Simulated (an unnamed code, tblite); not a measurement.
Cost and result up the ladder for closo-1,6-C2B4 (C2H6B4) (12 atoms). The state is a singlet with charge 0. Geometry: PBE-D4/def2-SVP.

```xyz
12

C     0.776    0.564   -0.514
B     0.322    0.516    1.052
B     0.789   -0.903    0.200
C    -0.776   -0.565    0.514
B    -0.789    0.903   -0.200
B    -0.322   -0.515   -1.053
H     1.557    1.132   -1.031
H     0.641    1.024    2.091
H     1.568   -1.793    0.398
H    -1.557   -1.132    1.031
H    -1.568    1.793   -0.398
H    -0.640   -1.024   -2.091
```

The unnamed code on 4 threads of Arm Neoverse V2 on a shared host; xTB runs through tblite. Times are rough, summed over both states, and most runs start from the orbitals of an earlier one. ωB97M-V/def2-TZVP serves as the yardstick here, not as an exact answer. The other state is a doublet.

The xTB rows come from tblite.

Raw xTB energies of ions are shifted by several eV.

```tsv
level	functions	vertical IE (eV)	difference from ωB97M-V/def2-TZVP (eV)
ωB97M-V/def2-TZVP	222	9.86	0.00
GFN1-xTB	36	13.94	4.08
GFN2-xTB	30	12.76	2.90
PBE0-D4/def2-TZVP (with forces)	222	9.84	-0.02
PBE-D4/def2-TZVP	222	9.89	0.03
```

Q: Estimate how long each takes.

A: PBE-D4/def2-TZVP 4.4 s; PBE0-D4/def2-TZVP (with forces) 7 s; ωB97M-V/def2-TZVP 17 s. On shared hardware such times vary by a factor of up to 3.
